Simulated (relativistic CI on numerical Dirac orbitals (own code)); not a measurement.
Radial Dirac CI calculation of Md I.

Command:

```sh
python run_levels.py task.json out
```

Input:

```
atom Md  Z=101  charge=0  electrons=101
nucleus A=258  rms_radius_fm=5.8921
hamiltonian dirac-coulomb  breit=off  qed=on  c_scale=1
orbitals kli  potential=per-configuration
slater_scale 1.2
correlation none
mixing on
grid step=0.04 r_max=323.6
scf mixing=0.4 start=green max_iterations=150 tolerance=2e-08 node_fill=0.05
configurations
  [Rn] 5f13 7s2
  [Rn] 5f13 7s 7p
  [Rn] 5f13 7p2
  [Rn] 5f13 7s 7d
  [Rn] 5f13 6d2
end
```

Output:

```
SCF 1: [Rn] 5f13 7s2
 iter      energy (Ha)   residual   last orbital (Ha)
    1    -35765.100614   2.30e+00     -0.35905
    2    -35789.644263   9.60e-01     -0.20843
    3    -35791.911370   5.76e-01     -0.27567
    4    -35792.645396   2.91e-01     -0.24974
    5    -35792.873542   4.42e-02     -0.21692
    6    -35792.865743   2.46e-02     -0.20994
    7    -35792.869807   1.24e-02     -0.20822
    8    -35792.873851   6.21e-03     -0.20602
    9    -35792.873194   2.03e-03     -0.20570
   10    -35792.872898   1.12e-04     -0.20548
   11    -35792.872898   5.11e-06     -0.20533
   12    -35792.872898   1.58e-06     -0.20533
   13    -35792.872898   1.94e-07     -0.20533
   14    -35792.872898   2.59e-08     -0.20533
   15    -35792.872898   6.41e-09     -0.20533
SCF 2: [Rn] 5f13 7s 7p
 iter      energy (Ha)   residual   last orbital (Ha)
    1    -35765.267375   2.30e+00     -0.13092
    2    -35789.614835   9.63e-01     -0.10161
    3    -35791.951925   5.40e-01     -0.10616
    4    -35792.743739   7.75e-02     -0.10658
    5    -35792.789376   3.14e-02     -0.10779
    6    -35792.783689   2.23e-02     -0.10768
    7    -35792.789735   7.90e-03     -0.10804
    8    -35792.788899   2.49e-03     -0.10797
    9    -35792.788624   5.83e-04     -0.10794
   10    -35792.788527   9.72e-06     -0.10794
   11    -35792.788527   4.60e-06     -0.10794
   12    -35792.788526   7.95e-08     -0.10794
   13    -35792.788526   3.55e-08     -0.10794
      ... 30 steps not shown
SCF 5: [Rn] 5f13 6d2
 iter      energy (Ha)   residual   last orbital (Ha)
    1    -35763.534719   2.31e+00     -0.37280
    2    -35788.925851   9.47e-01     -0.07169
    3    -35791.460720   6.18e-01     -0.16038
    4    -35792.405557   2.80e-01     -0.12429
    5    -35792.623874   8.30e-02     -0.10082
    6    -35792.619649   1.26e-02     -0.09719
    7    -35792.622673   4.66e-03     -0.09520
    8    -35792.624181   1.38e-03     -0.09427
    9    -35792.624260   3.53e-04     -0.09337
   10    -35792.624187   2.53e-04     -0.09336
   11    -35792.624157   2.37e-05     -0.09330
   12    -35792.624162   1.35e-05     -0.09330
   13    -35792.624163   8.40e-08     -0.09330
   14    -35792.624163   4.42e-08     -0.09330
   15    -35792.624163   2.82e-08     -0.09330
   16    -35792.624163   7.22e-09     -0.09330
orbital energies (Ha): 5d3/2 -5.5528  5d5/2 -5.0031  6s -2.3176  6p1/2 -1.4360  6p3/2 -0.8616  5f5/2 -0.3031  5f7/2 -0.2259  7s -0.2053
configuration averages (Ha): Dirac-Coulomb, Breit, QED
  5f13 7s2                    -35792.872898    0.000000   38.139949
  5f13 7s 7p                  -35792.788526    0.000000   38.139518
  5f13 7p2                    -35792.656038    0.000000   38.138932
  5f13 7s 7d                  -35792.716506    0.000000   38.139543
  5f13 6d2                    -35792.624163    0.000000   38.138778
levels: no., configuration, term, J, E (cm-1), weight
   1 5f13 7s2               2F*  7/2              0.0  0.94
   2 5f13 7s 7p             4D   7/2          14880.4  0.44
   3 5f13 7s 7p             2G   7/2          16967.7  0.44
   4 5f13 7s2               2F*  5/2          17061.0  0.94
   5 5f13 7s 7p             4G   9/2          17333.0  0.52
   6 5f13 7s 7p             4D   5/2          17779.1  0.30
   7 5f13 7s 7p             4G   11/2         20926.2  1.00
   8 5f13 7s 7p             2D   3/2          21624.4  0.74
   9 5f13 7s 7p             2F   5/2          21942.6  0.48
  10 5f13 7s 7p             4F   9/2          21946.4  0.68
  11 5f13 7s 7p             4F   7/2          22082.1  0.36
  12 5f13 7s 7p             4G   5/2          31989.0  0.59
  13 5f13 7s 7p             2D   5/2          33765.2  0.92
  14 5f13 7s 7p             2D   5/2          34102.1  0.43
lowest total energy -35754.787914 Ha
end: converged
```

Against the reference input this run has: Breit term off, grid step 0.04, Slater scale 1.2. The reference run ends at -35701.590954 Ha with Breit and QED terms.

With so few configurations and no correlation, terms lie too far apart (by 10 to 50 % or more near neutrality), their order can be wrong, and levels of other configurations are missing.
